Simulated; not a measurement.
All-electron atom: the polonium ion Po4+ in [Hg]. Calculated with a radial shooting solver on a logarithmic mesh with Libxc functionals: Dirac Kohn-Sham, PBEsol, spin-unpolarised, spherical densities, finite nucleus; Fermi nuclear charge, rms radius 5.5628 fm.

Radial electron density D(r) = 4 pi r^2 rho(r):

r (bohr)  D(r) (e/bohr)
0.002287          42.77
0.003075          59.83
0.004168          80.54
0.005604          101.2
0.007534          117.7
0.01021           124.7
0.01373           119.9
0.01846           111.1
0.02501           114.5
0.03363           137.4
0.04521           158.1
0.06128           146.7
0.08239           126.4
0.1108            141.1
0.1501            144.7
0.2018            99.51
0.2714            91.27
0.3678            100.1
0.4944            60.73
0.6648            32.44
0.9009            25.38
1.211             15.01
1.629             6.154
2.207             1.783
2.967            0.2953
3.99            0.01844
5.407         0.0002408

D(r) has 4 maxima, at r = 0.0104, 0.0478, 0.133, 0.339 bohr, and minima at 0.0206, 0.0851, 0.241 bohr, inside which lie 2.05, 11.02, 30.07 electrons.

Run time: the calculation behind this took 0.16 s of wall time on one thread of Arm Neoverse V2. The host was shared with other jobs, which can slow a run.
